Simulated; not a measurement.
The numbers below are computed, except where a source is named.
Species: Er40+. Configuration: [Ar] 3d10 (the NIST ground configuration). Code: a radial shooting solver on a logarithmic mesh with Libxc functionals. Model: scalar-relativistic Kohn-Sham, PBEsol, spin-polarised, spherical densities, point nucleus.

Normalised radial functions P(r) = r R(r), r in bohr:

```
   r/bohr * 2p (the largest magnitude, 3.5, reaches the edge; | marks zero)
0.0007354 *
 0.001054 *
 0.001511 *
 0.002148 |*
 0.003079 |*
 0.004413 |  *
 0.006326 |    *
 0.009067 |       *
  0.01289 |             *
  0.01848 |                      *
  0.02649 |                                  *
  0.03796 |                                              *
  0.05441 |                                                      *
  0.07799 |                                                   *
   0.1109 |                                   *
    0.159 |               *
   0.2278 |   *
   0.3266 *
   0.4681 *
   0.6656 *
    0.954 *
    1.367 *
```

2p: eigenvalue -10333.0 eV, 0 radial nodes, <r> = 0.0765 bohr, 90 % of the charge inside 0.125 bohr.

Timing: the calculation behind this took 0.23 s (wall time) on one thread (processor not recorded).
